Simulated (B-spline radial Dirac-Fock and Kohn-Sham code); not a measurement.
# Form factor and incoherent scattering function of Lr⁺

System: Lr⁺, 1s2 2s2 2p6 3s2 3p6 3d10 4s2 4p6 4d10 4f14 5s2 5p6 5d10 5f14 6s2 6p6 7s2.

Model: relativistic Hartree-Fock (Dirac-Fock) wave functions, averaged over the configuration. Program: a radial atomic solver. f₀ is the Fourier transform of the spherical electron density, S the Waller-Hartree incoherent function, and s = sin θ/λ.

```
s (Å⁻¹)       f₀       S
      0  102.000   0.000
   0.05  100.735   1.594
   0.06  100.211   2.193
   0.07   99.615   2.839
   0.09   98.240   4.203
   0.12   95.843   6.284
   0.15   93.201   8.325
   0.18   90.423  10.302
   0.23   85.653  13.390
   0.29   79.912  16.733
   0.37   72.642  20.849
   0.46   65.433  25.203
   0.58   57.584  30.477
   0.73   50.066  36.407
   0.92   42.987  42.988
   1.16   36.383  50.070
   1.46   30.058  57.258
   1.84   23.704  63.714
   2.31   18.142  69.587
   2.91   14.279  75.777
   3.67   11.678  81.837
   4.62    8.997  86.796
   5.82    6.485  90.760
```

f₀ starts at the number of electrons, 102, and has fallen to half at s ≈ 0.71 Å⁻¹. The sum of ⟨r²⟩ over the electrons is 71.64 bohr².

Values without a named source are computed, but for edge energies of neutral atoms, which are taken from tables.
